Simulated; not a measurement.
The gradient vanishes at this geometry of [MoH5]+ (point group C4v).

```xyz
6

Mo    -0.7896     0.0000     0.3299
H      0.6653     0.0000     1.0655
H     -0.5770     0.0000    -1.2863
H      0.6134     0.0000    -0.4112
H      0.0439     1.3298    -0.1112
H      0.0439    -1.3298    -0.1112
```
Charge +1, spin multiplicity 1.

Q: Minimum or saddle, according to MP2/def2-TZVP with def2 ECPs, restricted, no frozen orbitals?

A: First-order saddle, 479i cm⁻¹. Harmonic wavenumbers (cm⁻¹): 479i, 279, 279, 957, 1074, 1074, 1129, 2168, 2168, 2168, 2174, 2297. The lowest imaginary mode moves mainly H2, H5, H6, H3. Stepping along it and relaxing lowers the energy by 2.26 kcal/mol: the bonds are kept, in a shape that is five-coordinate with largest angles of 109° and 109° (that point against this one: sorted bond angles differing by up to 38°), and the point group is then Cs (minimum).
